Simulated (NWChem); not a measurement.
|  | SMILES | formula | geometry optimised at |
|---|---|---|---|
| A | [SiH3][MgH] | MgSiH4 | PBE-D3(BJ)/def2-SVP |
| B | O[Si@@H](F)[SiH2]O | Si2H5O2F | PBE-D3(BJ)/def2-SVP |
| C | C1OCO1 | C2H4O2 | PBE0/def2-SVP |
| D | [F][Pb][Br] | PbBrF, singlet | PBE0/def2-SVP |

**Question.** Rank by vertical ionisation energy (ΔSCF), lowest first, as NWChem gives it at LDA (Slater exchange, VWN5)/def2-SVP; def2 core potentials past Kr. Flexible species stand in one conformer each, which need not be the lowest.

**Answer.** A (8.77 eV), C (9.27 eV), B (9.83 eV), D (10.19 eV)
